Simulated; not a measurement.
Results of a calculation; reference values are marked as such.
Coulomb parameter of the 6d shell of neutral dubnium in the model configuration [Rn] 5f14 6d1 7s2 7p2, as a second difference U = [E(n + 0.5) + E(n - 0.5) - 2 E(n)] / (0.5)^2 with all orbitals relaxed. "Bare": the charge of the atom changes with n. "Screened": the 7p shell takes up the change at fixed total charge, which measures U(6d,6d) + U(7p,7p) - 2 U(6d,7p). Code: a radial shooting solver on a logarithmic mesh with Libxc functionals. Model: scalar-relativistic Kohn-Sham, PBE, spin-unpolarised, spherical densities, finite nucleus; Fermi nuclear charge, rms radius 5.96 fm (estimated from 0.836 A^(1/3) + 0.57 fm).

case                       configuration  E - E(n) (eV)
start              [Rn] 5f14 6d1 7s2 7p2          0.000
bare +0.5        [Rn] 5f14 6d1.5 7s2 7p2         -2.744
bare -0.5        [Rn] 5f14 6d0.5 7s2 7p2          4.599
screened +0.5  [Rn] 5f14 6d1.5 7s2 7p1.5         -1.987
screened -0.5  [Rn] 5f14 6d0.5 7s2 7p2.5          2.334

U(bare) = 7.421 eV, U(screened by 7p) = 1.388 eV, against the Slater integral F0(6d,6d) = 11.057 eV with frozen orbitals. The step up makes a negative ion, whose loosely bound charge lowers the bare value.

Time and hardware: 5 timed runs behind this took 0.42 to 0.44 s of wall time each (median 0.43 s), on one thread (processor not recorded).
